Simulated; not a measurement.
Question: Species: U2+. Configuration: [Rn] 5f4 (the NIST ground configuration). Calculated with a radial shooting solver on a logarithmic mesh with Libxc functionals: Dirac Kohn-Sham, LDA (Slater exchange, Perdew-Wang correlation), spin-unpolarised, spherical densities, point nucleus; open shells fill j = l - 1/2 first. Some entries of the table are withheld. Estimate them.

orbital,occ.,eigenvalue (eV),<r> (bohr),<1/r> (bohr^-1)
1s1/2,2,-115758.4,0.01364,123.0
2s1/2,2,-21626.46,0.05652,31.06
2p1/2,2,-20854.37,0.04577,30.95
2p3/2,4,-17028.43,0.05601,22.78
3s1/2,2,-5464.342,0.1472,11.29
3p1/2,2,-5113.706,(1),11.19
3p3/2,4,-4232.259,(2),9.026
3d3/2,4,-3677.017,0.1351,8.932
3d5/2,6,-3498.151,0.1405,8.497
4s1/2,2,-1397.336,0.3201,4.840
4p1/2,2,-1239.599,0.3184,4.727
4p3/2,4,-1009.557,0.3552,3.980
4d3/2,4,-758.3258,0.3518,3.802
4d5/2,6,-716.0371,0.3628,3.648
4f5/2,6,-385.5444,0.3522,3.382
4f7/2,8,-374.5286,0.3576,3.324
5s1/2,2,-317.1531,0.6675,2.149
5p1/2,2,-255.8968,0.6948,2.035
5p3/2,4,-201.2522,0.7751,1.756
5d3/2,4,-111.9203,0.8710,1.530
5d5/2,6,-103.8771,0.9000,1.472
6s1/2,2,-57.9242,1.488,0.8948
6p1/2,2,-40.5667,1.670,0.7875
6p3/2,4,-31.9757,1.913,0.6727
5f5/2,4,-13.6684,(3),0.8888
5f7/2,0,-12.9027,(4),0.8608

Answer: 
(1) 3p1/2 <r> (bohr): 0.1383
(2) 3p3/2 <r> (bohr): 0.1567
(3) 5f5/2 <r> (bohr): 1.530
(4) 5f7/2 <r> (bohr): 1.584

Cost: the calculation behind this took 0.23 s on one thread (processor not recorded).
